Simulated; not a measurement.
# Molecular dynamics of BH8C20F3

The input (input.yaml):

```yaml
accuracy: low
crystal:
  lattice:
    - [5.048742, 0.0, 0.0]
    - [0.0, 5.048742, 0.0]
    - [0.0, 0.0, 17.1647]
  atoms:
    - { symbol: H, position: [0.4277868, 0.0, 0.0582591] }
    - { symbol: H, position: [0.0722132, 0.0, 0.0582591] }
    - { symbol: H, position: [0.9277868, 0.0, 0.0582591] }
    - { symbol: H, position: [0.5722132, 0.0, 0.0582591] }
    - { symbol: H, position: [0.4277868, 0.5, 0.0582591] }
    - { symbol: H, position: [0.0722132, 0.5, 0.0582591] }
    - { symbol: H, position: [0.9277868, 0.5, 0.0582591] }
    - { symbol: H, position: [0.5722132, 0.5, 0.0582591] }
    - { symbol: C, position: [0.25, 0.0, 0.0952362] }
    - { symbol: C, position: [0.75, 0.0, 0.0952362] }
    - { symbol: C, position: [0.25, 0.5, 0.0952362] }
    - { symbol: C, position: [0.75, 0.5, 0.0952362] }
    - { symbol: C, position: [0.25, 0.25, 0.1472324] }
    - { symbol: C, position: [0.75, 0.25, 0.1472324] }
    - { symbol: C, position: [0.25, 0.75, 0.1472324] }
    - { symbol: C, position: [0.75, 0.75, 0.1472324] }
    - { symbol: C, position: [0.0, 0.25, 0.1992286] }
    - { symbol: C, position: [0.5, 0.25, 0.1992286] }
    - { symbol: C, position: [0.0, 0.75, 0.1992286] }
    - { symbol: C, position: [0.5, 0.75, 0.1992286] }
    - { symbol: C, position: [0.0, 0.0, 0.2512249] }
    - { symbol: C, position: [0.5, 0.0, 0.2512249] }
    - { symbol: C, position: [0.0, 0.5, 0.2512249] }
    - { symbol: C, position: [0.5, 0.5, 0.2512249] }
    - { symbol: C, position: [0.25, 0.0969069, 0.3008908] }
    - { symbol: C, position: [0.75, 0.0969069, 0.3008908] }
    - { symbol: C, position: [0.25, 0.4030931, 0.2799175] }
    - { symbol: C, position: [0.75, 0.4030931, 0.2799175] }
    - { symbol: B, position: [0.3172687, 0.812452, 0.5561324] }
    - { symbol: F, position: [0.4639186, 1.0265052, 0.5675803] }
    - { symbol: F, position: [0.0585736, 0.8324243, 0.5675803] }
    - { symbol: F, position: [0.4293137, 0.5784266, 0.5675803] }
basis:
  ecutwfc: 420.0
kpoints:
  mp_grid: { grid: [2, 2, 1] }
hamiltonian:
  xc: pbesol
  pseudopotentials: { kind: paw, paw: { folder: soft_1 } }
scf:
  occupations: { method: fermi_dirac, width: 0.05 }
  lower_state_search: "off"
md:
  timestep: 0.5
  n_steps: 340
  ensemble: nve
  initial_velocities: zero
  seed: 731917
  initial_site_velocities:
    - { site: 28, velocity: [0.0, 0.0, -0.005335] }
    - { site: 29, velocity: [0.0, 0.0, -0.005335] }
    - { site: 30, velocity: [0.0, 0.0, -0.005335] }
    - { site: 31, velocity: [0.0, 0.0, -0.005335] }
  constraints: [{ sites: [0, 1, 2, 3, 4, 5, 6, 7, 8, 9, 10, 11, 12, 13, 14, 15] }]
```

Launched with:

```bash
$ dft run input.yaml --threads 1 --pin off --max-ram 3072MiB --backend cpu --events-out ev --progress --plain --runs-dir out
```

It starts from an unrelaxed structure (largest force component 8.97 eV/Å).

Output, in part (step lines):

```
md step     0: t =     0.00 fs  T =    48.4 K  F+E_penalty+E_count = -7591.26131647 eV  E_kin = 0.100009 eV  conserved = -7591.16130712 eV  (15 SCF iters)
md step     1: t =     0.50 fs  T =    59.4 K  F+E_penalty+E_count = -7591.28421610 eV  E_kin = 0.122874 eV  conserved = -7591.16134207 eV  (7 SCF iters)
md step     2: t =     1.00 fs  T =    92.3 K  F+E_penalty+E_count = -7591.35230794 eV  E_kin = 0.190861 eV  conserved = -7591.16144740 eV  (7 SCF iters)
md step     3: t =     1.50 fs  T =   146.2 K  F+E_penalty+E_count = -7591.46390596 eV  E_kin = 0.302281 eV  conserved = -7591.16162466 eV  (7 SCF iters)
md step     4: t =     2.00 fs  T =   219.7 K  F+E_penalty+E_count = -7591.61618637 eV  E_kin = 0.454311 eV  conserved = -7591.16187522 eV  (7 SCF iters)
md step     5: t =     2.50 fs  T =   310.9 K  F+E_penalty+E_count = -7591.80517939 eV  E_kin = 0.642981 eV  conserved = -7591.16219867 eV  (4 SCF iters)
md step     6: t =     3.00 fs  T =   417.4 K  F+E_penalty+E_count = -7592.02578696 eV  E_kin = 0.863196 eV  conserved = -7591.16259120 eV  (3 SCF iters)
md step     7: t =     3.50 fs  T =   536.1 K  F+E_penalty+E_count = -7592.27185429 eV  E_kin = 1.108809 eV  conserved = -7591.16304482 eV  (3 SCF iters)
[... lines left out ...]
```

The steps, from the saved trajectory:

| time (fs) | T (K) | potential energy less start (eV) | conserved less start (meV/atom) |
| --- | --- | --- | --- |
| 0 | 48 | 0.000 | 0.00 |
| 5.5 | 1061 | -2.099 | -0.12 |
| 11 | 1408 | -2.817 | -0.15 |
| 16.5 | 848 | -1.657 | -0.08 |
| 22 | 955 | -1.878 | -0.11 |
| 27.5 | 805 | -1.567 | -0.08 |
| 33 | 883 | -1.730 | -0.10 |
| 38.5 | 963 | -1.894 | -0.09 |
| 44 | 1035 | -2.044 | -0.10 |
| 49.5 | 969 | -1.907 | -0.11 |
| 55 | 701 | -1.352 | -0.08 |
| 60.5 | 926 | -1.819 | -0.11 |
| 66 | 1253 | -2.496 | -0.13 |
| 71.5 | 782 | -1.520 | -0.09 |
| 77 | 705 | -1.361 | -0.06 |
| 82.5 | 1271 | -2.534 | -0.18 |
| 88 | 806 | -1.569 | -0.06 |
| 93.5 | 972 | -1.915 | -0.13 |
| 99 | 775 | -1.505 | -0.06 |
| 104.5 | 1149 | -2.282 | -0.15 |
| 110 | 857 | -1.675 | -0.07 |
| 115.5 | 928 | -1.824 | -0.11 |
| 121 | 826 | -1.612 | -0.10 |
| 126.5 | 783 | -1.521 | -0.07 |
| 132 | 1088 | -2.155 | -0.14 |
| 137.5 | 1251 | -2.492 | -0.15 |
| 143 | 859 | -1.679 | -0.09 |
| 148.5 | 568 | -1.077 | -0.07 |
| 154 | 1030 | -2.034 | -0.12 |
| 159.5 | 1058 | -2.091 | -0.09 |
| 165 | 1029 | -2.032 | -0.12 |

All steps were run. The conserved energy stayed within 0.21 meV per atom of its start (net change -0.076 meV per atom), so the integration is sound. A run of 0.17 ps of so small a system gives no equilibrium averages. Limits of this set-up: coarse k mesh, thin slab, slab without dipole correction, no dispersion correction for a molecule that may bind weakly, PAW files made for another functional, low accuracy level.

Mean squared displacements from the first frame to the last: H 0.00 Å², C 0.01 Å², B 0.38 Å², F 0.94 Å².

Last frame:

```xyz
32
Lattice="5.0487 0.0000 0.0000 0.0000 5.0487 0.0000 0.0000 0.0000 17.1647" Properties=species:S:1:pos:R:3
H 2.160 0.000 1.000
H 0.365 0.000 1.000
H 4.684 0.000 1.000
H 2.889 0.000 1.000
H 2.160 2.524 1.000
H 0.365 2.524 1.000
H 4.684 2.524 1.000
H 2.889 2.524 1.000
C 1.262 0.000 1.635
C 3.787 0.000 1.635
C 1.262 2.524 1.635
C 3.787 2.524 1.635
C 1.262 1.262 2.527
C 3.787 1.262 2.527
C 1.262 3.787 2.527
C 3.787 3.787 2.527
C 0.001 1.224 3.292
C 2.524 1.225 3.292
C -0.001 3.761 3.554
C 2.525 3.761 3.554
C 0.001 0.089 4.382
C 2.523 0.090 4.382
C -0.001 2.292 4.303
C 2.525 2.293 4.302
C 1.262 0.607 5.092
C 3.787 0.604 5.084
C 1.262 2.033 4.933
C 3.787 2.037 4.942
B 1.600 4.114 8.928
F 2.364 5.196 8.819
F 0.285 4.238 8.769
F 2.155 2.922 8.739
```

Time of the run: 21 min on 1 thread of Arm Neoverse V2 (shared host), peak memory 0.71 GiB.
